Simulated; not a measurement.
Reactions of CH6ClNSSi (`N[SiH](S)CCl`).

Isolated molecules relaxed with PBE0-D4/def2-TZVP; ΔE leaves out vibrations. CBS: MP2 limit from def2 TZ/QZ plus the TZ coupled-cluster correction, frozen cores. This one scheme is used for every species. Each species was taken in one conformer, which may not be the lowest.

(1) Order these by ΔE at CCSD(T)/CBS, lowest first. (An estimate is asked.)
A. `N[SiH](S)CCl` + `FCO[SiH3]` → `N[SiH](F)CCl` + `[SiH3]OCS`
B. `N[SiH](S)CCl` + `C[SiH2]P` → `C[SiH](N)S` + `P[SiH2]CCl`
C. `N[SiH](S)CCl` + HCl → `N[SiH](S)Cl` + `CCl`

Largest T1 diagnostic: 0.012, for `C[SiH2]P`.

Results:

(1) C (-1.10 eV), A (-0.88 eV), B (+0.06 eV).

Wall-clock times of runs on species here: PBE0-D4/def2-TZVP vibrational analysis (7 runs), 1.5 s to 3.4 min each. They ran on 2 threads of various Arm Neoverse and Intel Xeon processors (where recorded). Some shared hosts; development build.
